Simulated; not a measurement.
Reactions of `CO[SiH]`.

Calculated with an electronic-structure code (gas phase, PBE0-D4/def2-TZVP geometries, no zero-point term in ΔE). CBS: MP2 limit from def2 TZ/QZ plus the TZ coupled-cluster correction, frozen cores. This one scheme is used for every species. DFT in def2-TZVPP. B3LYP here is the variant with VWN-RPA as its local correlation; programs differ in this. def2 core potentials past Kr. For Au, Ga, Mo outer-core shells are correlated without core-valence functions, which leaves a few kJ/mol of doubt a bond. Scalar relativity is left out up to krypton. Each species was taken in one conformer, which may not be the lowest.

| reaction | CCSD(T)/CBS(def2) (kcal/mol) |
| --- | --- |
| `CO[SiH]` + `[F][Au]` → `F[SiH]` + `C[O][Au]` | ? |
| `CO[SiH]` + silanol → `[SiH]O[SiH3]` + CH₃OH | -0.4 |
| `CO[SiH]` + `B[CH2][GaH2]` → `CB[CH2][GaH2]` + `O[SiH]` | -23.6 |
| `CO[SiH]` + `NB1CO1` → `CO[Si]N` + `B1CO1` | ? |
| `CO[SiH]` + `[O]=[Mo]([OH])([OH])([Cl])[Cl]` → `C[O][Mo](=[O])([OH])([Cl])[Cl]` + `O[SiH]` | -5.4 |
| `CO[SiH]` + dimethylamine → `CN(C)[SiH]` + CH₃OH | 1.6 |
| `CO[SiH]` + `N#[C][Ga]([Cl])[Cl]` → `CO[Si]Cl` + `N#[C][GaH][Cl]` | -13.0 |

Fill in the missing values. (Best estimate.)

The calculation gave: `CO[SiH]` + `[F][Au]` → `F[SiH]` + `C[O][Au]`: -6.8 kcal/mol; `CO[SiH]` + `NB1CO1` → `CO[Si]N` + `B1CO1`: -5.2 kcal/mol.

Largest T1 diagnostic: 0.033, for `C[O][Au]`, so its coupled-cluster energy is less sure.

Wall times of runs on species here: PBE0-D4/def2-TZVP vibrational analysis (18 runs), 3.7 s to 2.2 min each. They ran on 2 to 4 threads of various AMD EPYC and Arm Neoverse processors (where recorded), plus one NVIDIA H100 GPU for one of the runs. Some shared hosts and GPUs; development build.
